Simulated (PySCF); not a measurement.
Computed NMR parameters against published values

Numbering as in the mapped SMILES `[F:1][c:2]1[c:3]([F:4])[c:5]([F:6])[c:7]([F:8])[c:9]([F:10])[c:11]1[F:12]`.

What is known from experiment: δ $^{19}$F F1/F4/F6/F8/F10/F12 -162.2 ppm (measured; G. Saielli, R. Bini, A. Bagno, Computational 19F NMR. 2. Organic compounds, RSC Adv. 2014, ESI (exp. from Berger-Braun-Kalinowski 1994 and Everett 1995)).
δ $^{19}$F F1/F4/F6/F8/F10/F12 -164.9 ppm (measured; University of Colorado NMR facility, 19F NMR Reference Standards).

[PySCF 2.14.0 with density-fitted response routines: shieldings: GIAO PBE0/pcSseg-1; GFN2-xTB geometry; in vacuum; equivalent nuclei averaged; single conformer; no relativistic terms]

(1) What does the calculation give, and how does it compare?

(2) How far are the unscaled $^{19}$F shifts from the references?

Results:

(1) 
Reference values: measured (G. Saielli, R. Bini, A. Bagno, Computational 19F NMR. 2. Organic compounds, RSC Adv. 2014, ESI (exp. from Berger-Braun-Kalinowski 1994 and Everett 1995)).
```json
{"atoms": "F1/F4/F6/F8/F10/F12", "quantity": "δ $^{19}$F vs CFCl3", "reference": "-162.2", "computed": "-174.8", "computed, scaled": "-166.0"}
```

Reference values: measured (University of Colorado NMR facility, 19F NMR Reference Standards).
```
              atoms             quantity  reference  computed  computed, scaled
F1/F4/F6/F8/F10/F12  δ $^{19}$F vs CFCl3     -164.9    -174.8            -166.0
```

Computed shifts are σ(ref) − σ with the named reference compound (TMS for H and C) calculated as an isolated molecule at the same level. The measured values may be among those fitted. Shieldings were converted by a linear fit to measured shifts: $^{19}$F (scatter 6.0 ppm rms, 7.0 ppm with the 5 outliers that the fit left out vs CFCl3, solution or neat liquid, with a term for F on sp3 carbon). Occasional misses reach two or three times the rms, and more in compound classes unlike the fitted ones.

(2) Mean signed difference -11.25 ppm, mean absolute 11.25 ppm over 2 comparisons; the largest is -12.6 ppm at F1/F4/F6/F8/F10/F12 (aryl fluorine).

2 of the 6 published NMR values on file for this molecule are compared.

Time and hardware: the PBE0/pcSseg-1 NMR shielding run behind this (12 atoms in its input) took 32 s on one thread (processor not recorded).
